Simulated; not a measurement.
Computed with an electronic-structure code on PBE0-D4/def2-TZVP structures; ΔE is electronic, products minus reactants. CCSD(T)/CBS adds triple-zeta CCSD(T) − MP2 to the extrapolated MP2 energy (def2 sets, frozen cores). Functionals use def2-TZVPP. B3LYP here is the variant with VWN-RPA as its local correlation; programs differ in this. Each species was taken in one conformer, which may not be the lowest.

Consider the formal exchange of groups at the Si–C bond: `CBC[SiH2]O` + `COCCO` → `OCC[SiH2]O` + `CBCOC`.

Task: Is it downhill or uphill in electronic energy at CCSD(T)/CBS, and by how much? (Best estimate.)

Result: the program gave: Uphill: ΔE = +29.0 kJ/mol.

Task: What do these levels give: PBE-D4, r2SCAN-D4, PBE0-D4, B3LYP-D4, B2PLYP, r2SCAN, PBE0, B3LYP, HF/def2-TZVPP, CCSD/def2-TZVPP, SCS-MP2/def2-QZVPP, HF/CBS(def2)? (Best estimate.)

Result: the program gave: PBE-D4 25.8, r2SCAN-D4 28.6, PBE0-D4 27.7, B3LYP-D4 24.9, B2PLYP 27.8, r2SCAN 28.8, PBE0 28.6, B3LYP 26.7, HF/def2-TZVPP 31.0, CCSD/def2-TZVPP 29.2, SCS-MP2/def2-QZVPP 30.0, HF/CBS(def2) 31.7 kJ/mol.

Largest T1 diagnostic among the species: 0.011.

Wall-clock times of runs on species here: CCSD(T)/def2-TZVPP single point (4 runs), 14 s to 3.8 min each. They ran on 2 to 4 threads of various AMD EPYC and Arm Neoverse processors, plus one NVIDIA H100 GPU for one of the runs. Shared hosts and GPUs; development build.
